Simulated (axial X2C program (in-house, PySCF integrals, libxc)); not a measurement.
## Spin–orbit effects down a group: molecules with C (ions), PBE0

Calculated with an in-house all-electron X2C program for linear molecules (integrals from PySCF), spin-free (one-electron X2C) or two-component (2c: spin–orbit coupling with atomic mean-field Coulomb and Gaunt terms, which also bring small scalar terms), in Dyall basis sets with cores contracted in-house; open shells are unrestricted.

Basis sets: At dyall-cv3z, Br dyall-cv3z, C dyall-v3z, Cl dyall-av3z, F dyall-av3z, I dyall-cv3z.

| molecule | spin-free state | Re (Å) | ωe (cm⁻¹) | De (eV) | 2c state | Re 2c (Å) | ωe 2c (cm⁻¹) | De 2c (eV) |
| --- | --- | --- | --- | --- | --- | --- | --- | --- |
| CF⁺ | M_S = 0, Λ = 0 | 1.153 | 1814.8 | 7.97 | Ω = 0 | 1.153 | 1814.9 | 7.98 |
| CCl⁺ | M_S = 0, Λ = 0 | 1.539 | 1198.7 | 6.78 | Ω = 0 | 1.539 | 1198.4 | 6.78 |
| CBr⁺ | M_S = 0, Λ = 0 | 1.691 | 993.0 | 6.34 | Ω = 0 | 1.692 | 990.9 | 6.24 |
| CI⁺ | M_S = 0, Λ = 0 | 1.901 | 854.8 | 4.99 | Ω = 0 | 1.905 | 845.6 | 4.60 |
| AtC⁺ | M_S = 0, Λ = 0 | 1.992 | 790.2 | 4.31 | Ω = 0 | 2.022 | 725.0 | n/a |

Work out the shifts from the spin-free to the two-component result.



```csv
molecule,2c state,ΔRe (Å),Δωe (cm⁻¹),ΔDe (eV)
CF⁺,Ω = 0,0.000,0.1,0.01
CCl⁺,Ω = 0,0.000,-0.3,0.00
CBr⁺,Ω = 0,0.001,-2.1,-0.10
CI⁺,Ω = 0,0.004,-9.2,-0.39
AtC⁺,Ω = 0,0.030,-65.2,n/a
```

Shifts of one unit in the last digit are rounding.

Fragments in 2c: F + C+, Cl + C+, Br + C+, I+ + C, At+ + C. Each entry is the lowest single determinant of a limited PBE0 search at one distance. De goes to single-determinant-based atoms at the same level (for ions the charge split of lowest energy) and is withheld (n/a) where an atom does not fit its ground term or J level. Main or longest-lived isotopes. Some light 2c atoms are not at their ground J level, so De misses part of their lowering (0.04 eV or less). The functionals have no current term, which raises determinants with orbital currents.

Cost: 10 timed runs behind this (inputs of 2 atoms) took 1 to 5.1 s of wall time each (median 3.1 s), on one thread of Arm Neoverse V1 (where recorded). Some hosts were shared, so the times are rough.
